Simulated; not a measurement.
Compare A (`C[Si](F)(Cl)Br`) with its isomer B (`FC([SiH3])(Cl)Br`).

Program: an electronic-structure code. Geometries: PBE0-D4/def2-TZVP. ΔE: electronic, gas phase. CCSD(T)/CBS adds triple-zeta CCSD(T) − MP2 to the extrapolated MP2 energy (def2 sets, frozen cores). DFT in def2-TZVPP. B3LYP here is the variant with VWN-RPA as its local correlation; programs differ in this. For Br outer-core shells are correlated without core-valence functions, which leaves a few kJ/mol of doubt a bond. Scalar relativity is left out up to krypton.

Q: Which is lower in electronic energy at CCSD(T)/CBS, and by how much? (Estimate.)

A: the program gave: A, by 580.1 kJ/mol.

Q: Give E(B) − E(A) in kJ/mol with CCSD(T)/def2-TZVPP, B3LYP-D4, PBE-D4, MP2/def2-TZVPP, PBE0-D4, HF/def2-TZVPP, r2SCAN-D4. (Estimate.)

A: the program gave: CCSD(T)/def2-TZVPP 571.0, B3LYP-D4 563.1, PBE-D4 541.7, MP2/def2-TZVPP 589.8, PBE0-D4 567.5, HF/def2-TZVPP 603.4, r2SCAN-D4 573.4. None reverses the order clearly.

Largest T1 diagnostic: 0.011.

In def2-TZVPP, CCSD(T) changes the Hartree–Fock value by −32.4 kJ/mol (the triples alone add −8.4 kJ/mol) and MP2 changes it by −13.6 kJ/mol. From PBE to PBE0 (25 % exact exchange), in def2-TZVPP and without D4, E(B) − E(A) moves by +25.6 kJ/mol.

Wall-clock times of runs on species here (8 atoms): PBE-D4/def2-TZVPP single point (2 runs), 2.6 to 3 s each; CCSD(T)/def2-TZVPP single point (2 runs), 3.4 to 3.8 min each. They ran on 4 threads of Arm Neoverse V1 (where recorded). Some hosts were shared, so the times are rough. The program was a development build.
